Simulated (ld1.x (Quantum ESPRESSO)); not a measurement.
**Np: PAW pseudisation with PBE, non-relativistic reference atom.**

neptunium (Np), PAW, made with ld1.x (Quantum ESPRESSO) 7.5 (PBE, non-relativistic). Core [Xe] 4f14 5d10 6s2, reference 5f4 6p6 6d1 7s2 7p0. Waves: 7s (bound): rcut 3.80, rcutus 4.20 bohr; 7s channel at 4.95 Ry: rcut 3.80, rcutus 4.20 bohr; 6p (bound): rcut 2.40, rcutus 2.70 bohr; 7p (bound, empty): rcut 2.40, rcutus 2.70 bohr; 6d (bound): rcut 3.00, rcutus 3.50 bohr; 6d channel at 3.85 Ry: rcut 3.00, rcutus 3.50 bohr; 5f (bound): rcut 0.85, rcutus 1.15 bohr; 5f channel at 1.65 Ry: rcut 0.85, rcutus 1.15 bohr. Local part: all-electron potential smoothed inside 3.50 bohr (lloc = -1). Core correction: a·sin(br)/r model core inside 0.85 bohr. Augmentation charge: BG, radius 0.95 bohr.

All-electron outer shells of the reference configuration (PBE, non-relativistic, ld1.x):

```
shell  level (eV)  outermost node (bohr)  outermost maximum (bohr)
   5d     -110.70                   0.42                      0.78
   6s      -36.92                   0.87                      1.52
   6p      -22.83                   0.91                      1.66
   5f      -11.14                   0.42                      0.96
   6d       -3.75                   1.04                      2.24
   7s       -3.47                   1.98                      4.02
   7p       -1.43                   2.27                      5.04
```

**Question.** Is a potential produced?

**Answer.** No. ld1.x (Quantum ESPRESSO) 7.5 stopped with "new_paw_hamiltonian: negative rho": the spherical valence density built from the smooth waves and the augmentation charge turned negative at some radius.

Run time: the calculation behind this lasted 0.3 s of wall time on one thread (processor not recorded).
